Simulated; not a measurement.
Values are calculated unless marked as measured or tabulated.
Species: Mt I. Configuration: [Rn] 5f14 6d7 7s2 (a chosen configuration; the ground configuration is not known).

Level of theory: non-relativistic Kohn-Sham, OLYP, spin-polarised, spherical densities, point nucleus; open shells are filled with parallel spins first (spin-orbit coupling, left out, can overturn this in heavy ions); relativity is left out, which matters for an element this heavy (a radial shooting solver on a logarithmic mesh with Libxc functionals).

Energy parts (hartree):
part                       energy
total                 -38403.0616
kinetic                38397.7364
electron-nucleus      -91059.3362
Hartree                14847.3856
exchange-correlation    -588.8474

Orbitals (lengths in bohr, moments of r in powers of bohr; <r^-3> diverges for s and p1/2; r(90%) holds 90 % of the orbital's charge):
orbital,occ.,eigenvalue (hartree),r(90%),<r^2>,<1/r>,<r^-3>
1s up,1,-5249.809,0.0246,0.0002565,108.4,-
1s down,1,-5249.809,0.0246,0.0002565,108.4,-
2s up,1,-942.9158,0.0881,0.003888,25.90,-
2s down,1,-942.9113,0.0881,0.003888,25.90,-
2p up,3,-917.4717,0.0781,0.002842,25.95,47760
2p down,3,-917.4681,0.0781,0.002842,25.95,47760
3s up,1,-251.6003,0.206,0.02283,10.35,-
3s down,1,-251.5983,0.206,0.02283,10.35,-
3p up,3,-238.6657,0.198,0.02065,10.33,11210
3p down,3,-238.6638,0.198,0.02065,10.33,11210
3d up,5,-214.5021,0.177,0.01538,10.30,2079
3d down,5,-214.4993,0.177,0.01538,10.30,2079
4s up,1,-69.67911,0.416,0.09675,4.851,-
4s down,1,-69.67629,0.416,0.09674,4.851,-
4p up,3,-63.34953,0.416,0.09546,4.785,3144
4p down,3,-63.34652,0.416,0.09545,4.785,3144
4d up,5,-51.45874,0.413,0.09095,4.661,547.8
4d down,5,-51.45516,0.413,0.09095,4.661,547.8
4f up,7,-34.70121,0.395,0.07807,4.479,154.0
4f down,7,-34.69782,0.395,0.07806,4.479,154.0
5s up,1,-16.45229,0.811,0.3727,2.376,-
5s down,1,-16.44660,0.811,0.3727,2.375,-
5p up,3,-13.72370,0.838,0.3938,2.293,866.0
5p down,3,-13.71808,0.838,0.3937,2.292,865.7
5d up,5,-8.78572,0.906,0.4485,2.113,133.7
5d down,5,-8.77961,0.906,0.4482,2.113,133.7
5f up,7,-2.55520,1.12,0.6356,1.752,27.06
5f down,7,-2.54416,1.11,0.6314,1.755,27.16
6s up,1,-2.51195,1.76,1.720,1.046,-
6s down,1,-2.45997,1.75,1.704,1.052,-
6p up,3,-1.65731,1.94,2.072,0.9486,153.1
6p down,3,-1.59778,1.94,2.054,0.9549,156.0
6d up,5,-0.37082,2.77,3.892,0.7008,13.85
6d down,2,-0.30377,2.86,4.085,0.6945,13.73
7s up,1,-0.16722,5.31,14.39,0.3551,-
7s down,1,-0.14763,5.60,16.01,0.3336,-

The highest occupied level is 7s down at -4.017 eV. Summed over all electrons, <r^2> = 93.41 bohr^2, which gives a Langevin (diamagnetic) susceptibility term of -74 x 10^-6 cm^3/mol. The density falls to 0.001 e/bohr^3 at r = 4.90 bohr. The electron density at the nucleus is 9.397e+05 e/bohr^3. Spin moment in Bohr magnetons: 3. Virial ratio -V/T = 2.00014. The spin density at the nucleus is 0.368 e/bohr^3 (1s -0.035, 2s -0.087, 3s -0.126, 4s -0.044, 5s 0.347, 6s -3.062, 7s 3.374).

Run time: the run behind this needed 0.25 s of wall time on one thread (processor not recorded).
